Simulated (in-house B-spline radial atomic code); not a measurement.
RPA and G0W0 on BHandHLYP: Po⁶⁺

Configuration [Xe] 4f14 5d10, mean-field start BHandHLYP. Computed with a B-spline radial code for spherical atoms: all electrons, scalar-relativistic (spin-free one-electron X2C), finite nucleus, each spin shell either full or empty, empty states to l = 9 with an (l + 1/2)⁻⁴ tail; G0W0 by contour deformation at full frequency.

Without the two-electron picture change, the correlation of inner shells comes somewhat too large for so heavy an element.

Command:
```bash
python run_gw.py task.json out
```
Settings (radii: box in bohr, nucleus in fm):
```
Z                        84
electrons                78
configuration            [Xe] 4f14 5d10
hamiltonian              x2c
method                   bhandhlyp
lmax                     9
rms_radius               5.5628
spin_polarised           False
box_radius               9.29
intervals                66
```

Time taken, with all properties: 6.7 s on 1 thread of Arm Neoverse N1 (shared host).

Energies (hartree):

```tsv
term	value
mean-field total	-22189.76151
Hartree-Fock functional on these orbitals	-22183.96738
direct second order	-7.6977
second-order exchange	1.9178
SOSEX correction	1.8287
```

**Question.** What is the RPA correlation energy, and what remains with SOSEX?

**Answer.** RPA gives -6.9134 hartree (-2.41 eV per electron); RPA + SOSEX gives -5.0848, and the second-order doubles -5.7799 hartree (no singles). SOSEX takes back 26 % of the RPA value.

Quasi-particle levels (eV):

```csv
level,occupied,mean field,Σx - vxc,Σc,QP weight,G0W0
5d,yes,-106.25,-4.37,?,?,?
4f,yes,-257.36,-13.90,8.14,0.892,-263.12
6s,no,-73.98,5.01,-2.38,0.981,-71.34
```

G0W0 = mean field + (Σx - vxc) + Σc, with Σc (partial-wave tail included) taken at the quasi-particle energy. Only the outer levels were computed. Levels of low weight are left out.

**Question.** Where does G0W0 put 5d?

**Answer.** At -111.12 eV, with Σc = -0.50 eV and a quasi-particle weight of 0.970. The tabulated removal energy is 108 ± 2 eV (NIST, tabulated theory); the calculation leaves out spin-orbit coupling, Breit and QED terms, and what these don't explain is the method's own error.
